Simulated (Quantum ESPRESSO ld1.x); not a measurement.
Results of a calculation; reference values are marked as such.
Species: neutral astatine. Configuration: [Hg] 6p3 5f2 (not the ground configuration). Level of theory: Dirac Kohn-Sham, rPW86 exchange with PBE correlation, spin-unpolarised, spherical densities, point nucleus; open shells fill j = l - 1/2 first (ld1.x of Quantum ESPRESSO 7.5).

Unscreened Slater integrals over Kohn-Sham orbitals (hartree). Large and small components are both included. Empty in this configuration: 7s1/2.

integral,value
"F0(5f5/2,5f5/2)",0.091615
"F2(5f5/2,5f5/2)",0.043983
"F4(5f5/2,5f5/2)",0.027945
"F0(5f5/2,6p3/2)",0.12583
"F2(5f5/2,6p3/2)",0.024723
"G2(5f5/2,6p3/2)",0.012821
"G4(5f5/2,6p3/2)",0.0083672
"F0(5f5/2,6p1/2)",0.12662
"G2(5f5/2,6p1/2)",0.010824
"F0(5f5/2,6s1/2)",0.12750
"G3(5f5/2,6s1/2)",0.0066363
"F0(5f5/2,7s1/2)",0.11651
"G3(5f5/2,7s1/2)",0.025309
"F0(6p3/2,6p3/2)",0.36401
"F2(6p3/2,6p3/2)",0.19876
"F0(6p3/2,6p1/2)",0.38303
"G2(6p3/2,6p1/2)",0.20167
"F0(6p3/2,6s1/2)",0.40519
"G1(6p3/2,6s1/2)",0.24029
"F0(6p3/2,7s1/2)",0.22670
"G1(6p3/2,7s1/2)",0.029932
"F0(6p1/2,6p1/2)",0.40676
"F0(6p1/2,6s1/2)",0.43528
"G1(6p1/2,6s1/2)",0.29316
"F0(6p1/2,7s1/2)",0.23032
"G1(6p1/2,7s1/2)",0.020179
"F0(6s1/2,6s1/2)",0.47284
"F0(6s1/2,7s1/2)",0.23461
"G0(6s1/2,7s1/2)",0.011238
"F0(7s1/2,7s1/2)",0.18685

Run time: the run behind this took 2.5 s of wall time on one thread (processor not recorded).
